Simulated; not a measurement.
Results of a calculation; reference values are marked as such.
Species: Pb V. Configuration: [Xe] 4f14 5d10 (the NIST ground configuration).

Code: a radial shooting solver on a logarithmic mesh with Libxc functionals. Model: scalar-relativistic Kohn-Sham, PBE, spin-polarised, spherical densities, finite nucleus; Fermi nuclear charge, rms radius 5.5012 fm.

Energy parts (eV):
| part | energy |
|---|---|
| total | -567971.42 |
| kinetic | 641489.58 |
| electron-nucleus | -1414444.16 |
| Hartree | 215464.33 |
| exchange-correlation | -10481.17 |

Orbitals (lengths in bohr, moments of r in powers of bohr):
orbital  occ.  eigenvalue (eV)      <r^2>       <r^4>      <r>
1s          2        -88115.96  0.0003575   3.537e-07  0.01606
2s          2        -15796.05   0.005422  0.00005104  0.06762
2p          6        -13561.16   0.004618  0.00004235  0.06143
3s          2        -3823.539    0.03487    0.001831   0.1746
3p          6        -3182.312    0.03612    0.002043   0.1765
3d         10        -2526.674    0.02993    0.001568   0.1599
4s          2        -897.7125     0.1666     0.03996   0.3843
4p          6        -687.4511     0.1909     0.05368   0.4099
4d         10        -443.5872     0.2143     0.07220   0.4309
5s          2        -185.3273     0.8156      0.9548   0.8533
4f         14        -174.3629     0.2465      0.1188   0.4537
5p          6        -127.0624      1.070       1.691   0.9744
5d         10         -61.6704      1.821       5.372    1.259
6s          0         -48.0002      4.563       29.61    2.024
6p          0         -35.5248      6.585       61.65    2.432

The highest occupied level is 5d at -61.670 eV. For comparison, the ionisation energy in NIST's Atomic Spectra Database is 68.8 eV (semi-empirical). In exact Kohn-Sham theory the highest level is minus the ionisation energy, but local and semilocal functionals leave it too shallow, through self-interaction and a potential that decays too fast; potentials with the right tail come closer. The electron density at the nucleus is 2.955e+06 e/bohr^3 (large components only). Summed over all electrons, <r^2> = 33.95 bohr^2, which gives a Langevin (diamagnetic) susceptibility term of -26.9 x 10^-6 cm^3/mol.

Beside tabulated values, note that scalar-relativistic runs lack spin-orbit coupling.

Time and hardware: the run behind this took 0.29 s (wall time) on one thread of Arm Neoverse V2. The host was shared, so the time is rough.
